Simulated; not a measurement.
No4+, configuration [Rn] 5f11 7p1 (not the ground configuration). All-electron calculation, Dirac Kohn-Sham, HCTH/407, spin-unpolarised, spherical densities, finite nucleus; open shells are shared between the two j in proportion to 2j + 1; Fermi nuclear charge, rms radius 5.9 fm (estimated from 0.836 A^(1/3) + 0.57 fm). Program: a radial shooting solver on a logarithmic mesh with Libxc functionals.

Normalised radial functions P(r) = r R(r) (large component), r in bohr:

```
   r/bohr * 6s1/2, o 7p1/2 (the largest magnitude, 1.13, reaches the edge; | marks zero, & curves that meet)
 0.001087                             o  *
 0.001485                             o  *
 0.002045                             o  *
 0.002794                             |o  *
 0.003817                             |o  *
 0.005256                             |o  *
 0.007181                             |o *
 0.009889                             | &
  0.01351                            *| o
  0.01861                          *  | o
  0.02542                        *    | o
    0.035                        *    |o
  0.04782                           *o|
  0.06585                           o |   *
  0.08997                          o  |       *
   0.1239                            o|  *
   0.1693                      *      |  o
   0.2312                   *         |   o
   0.3184                            o|  *
    0.435                       o     |              *
   0.5991                           o |   *
   0.8185          *                  |      o
    1.127  *                          |       o
     1.54           *                o|
    2.121                o      *     |
    2.897            o               *|
     3.99                   o         *
     5.45                          o  *
    7.506                             &
    10.25                             &
```

6s1/2: eigenvalue -118.88 eV, 5 radial nodes at r = 0.0126, 0.0534, 0.138, 0.301, 0.636 bohr, <r> = 1.16 bohr, 90 % of the charge inside 1.64 bohr. 7p1/2: eigenvalue -31.210 eV, 5 radial nodes at r = 0.0434, 0.130, 0.297, 0.639, 1.49 bohr, <r> = 2.92 bohr, 90 % of the charge inside 4.11 bohr.

Time and hardware: the run behind this took 0.19 s on one thread (processor not recorded).
